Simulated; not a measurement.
Program: an electronic-structure code. Geometries: PBE0-D4/def2-TZVP. ΔE: electronic, gas phase. CCSD(T)/CBS is the MP2 limit (def2-TZVPP, def2-QZVPP) plus CCSD(T) − MP2 in def2-TZVPP, frozen cores. This one scheme is used for every species. Functionals use def2-TZVPP. B3LYP here is the variant with VWN-RPA as its local correlation; programs differ in this. One conformer a species, not always the lowest.

Consider the ligand exchange at the Si–C bond: `F[SiH2]NC[SiH3]` + `C#CS` → `C#CS[SiH3]` + `CN[SiH2]F`.

(1) Is it downhill or uphill in electronic energy at CCSD(T)/CBS, and by how much? (An estimate is asked.)

(2) What do these levels give: PBE-D4, PBE0-D4, B3LYP-D4, ωB97X-V, ωB97M-V, PBE0, HF/def2-TZVPP, SCS-MP2/def2-TZVPP, CCSD/def2-TZVPP, MP2/def2-QZVPP, HF/CBS(def2), MP2/CBS(def2)? (Best estimate.)

Largest T1 diagnostic among the species: 0.013.

Answers

(1) Computed: Downhill: ΔE = -0.83 eV.

(2) The calculation gave: PBE-D4 -0.81, PBE0-D4 -0.82, B3LYP-D4 -0.81, ωB97X-V -0.80, ωB97M-V -0.79, PBE0 -0.84, HF/def2-TZVPP -0.90, SCS-MP2/def2-TZVPP -0.86, CCSD/def2-TZVPP -0.81, MP2/def2-QZVPP -0.89, HF/CBS(def2) -0.90, MP2/CBS(def2) -0.90 eV.

The D4 term adds +0.04 eV with B3LYP and +0.02 eV with PBE0; it sums over pairs of atoms, weighted by their polarisabilities, and B3LYP, whose exchange is more repulsive, gets the larger term.

Wall times of runs on species here (5 to 13 atoms): PBE-D4/def2-TZVPP single point (4 runs), 1.6 to 3.5 s each on 2 to 4 threads; PBE0-D4/def2-TZVP vibrational analysis (3 runs), 43 s to 3.2 min each on 2 threads. They ran on various AMD EPYC, Arm Neoverse and Intel Xeon processors (where recorded). Some hosts were shared with other jobs. The program was a development build.
